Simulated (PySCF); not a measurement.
Spectra and structures to be paired. Level of theory: TDDFT PBE0/def2-SVPD, vertical, gas phase, core orbitals frozen in the response in PySCF 2.14.0, density-fitted response routines. Geometries: GFN2-xTB; one conformer of each isolated species. Triplets are in the Tamm–Dancoff approximation.

A. `Cc1ncno1`
B. `CCc1cnc(F)cn1`
C. `[SiH3]c1cccs1`
D. `Cc1cc(F)c(C)nn1`
E. `ClC1=CCCCC1`

Lowest singlet levels (six at most, fewer where fewer were computed) with oscillator strengths:

1. 202 nm (f 0.019); 193 nm (f 0.178); 181 nm (f 0.050); 171 nm (f 0.001); 171 nm (f 0.007); 169 nm (f 0.002); T1 4.15 eV
2. 224 nm (f 0.154); 216 nm (f 0.096); 205 nm (f 0.001); 198 nm (f 0.000); 192 nm (f 0.001); 185 nm (f 0.000); T1 3.69 eV
3. 343 nm (f 0.003); 294 nm (f 0.000); 225 nm (f 0.039); 209 nm (f 0.000); 196 nm (f 0.020); 193 nm (f 0.047); T1 2.86 eV
4. 206 nm (f 0.005); 178 nm (f 0.189); 174 nm (f 0.002); 161 nm (f 0.002); 160 nm (f 0.004); 158 nm (f 0.003); T1 4.58 eV
5. 288 nm (f 0.004); 239 nm (f 0.061); 239 nm (f 0.059); 216 nm (f 0.000); 195 nm (f 0.169); 184 nm (f 0.000); T1 3.62 eV

Question: Match each spectrum to its molecule.

Answer: 1 = E, 2 = C, 3 = D, 4 = A, 5 = B.
- A: S1 at 6.01 eV, HOMO-1→LUMO (99%); Löwdin shares by element: HOMO nitrogen 50%, carbon 32% or more (atoms not listed hold the other 18%); LUMO carbon 38% or more, nitrogen 21% or more, oxygen 17% (atoms not listed hold the other 24%); HOMO -8.36 and LUMO -0.75 eV; point group Cs.
- B: S1 at 4.30 eV, HOMO→LUMO (54%), HOMO-1→LUMO (46%); Löwdin shares by element: HOMO carbon 38% or more, nitrogen 22% or more (atoms not listed hold the other 40%); LUMO nitrogen 47%, carbon 31% or more (atoms not listed hold the other 22%); HOMO -7.72 and LUMO -1.70 eV.
- C: S1 at 5.54 eV, HOMO→LUMO (87%), HOMO-1→LUMO (8%); Löwdin shares by element: HOMO carbon 82% (atoms not listed hold the other 18%); LUMO carbon 54% or more, sulfur 20% (atoms not listed hold the other 25%); HOMO -7.02 and LUMO -0.81 eV; point group Cs, 2 of its 6 listed states under f = 0.0005.
- D: S1 at 3.61 eV, HOMO→LUMO (99%); Löwdin shares by element: HOMO nitrogen 77%, carbon 15% or more; LUMO carbon 38% or more, nitrogen 37% (atoms not listed hold the other 26%); HOMO -6.69 and LUMO -1.39 eV; point group Cs, 2 of its 6 listed states under f = 0.0005.
- E: S1 at 6.15 eV, HOMO→LUMO+1 (62%), HOMO→LUMO (29%); Löwdin shares by element: HOMO carbon 62% or more, chlorine 24%; LUMO carbon 59% or more, chlorine 9% (atoms not listed hold the other 32%); HOMO -6.91 and LUMO 0.13 eV.
A and E have S1 within 0.14 eV of each other; their strongest listed levels stand at 6.98 eV (f 0.189) and 6.44 eV (f 0.178).

Timing: 5 timed runs behind this (TDDFT PBE0/def2-SVPD; inputs of 10 to 16 atoms) needed 15 s to 1.9 min of wall time each (median 53 s), on one thread of Arm Neoverse V1 or Intel Xeon at 2.5 GHz (where recorded). Some hosts were shared, so the times are rough.
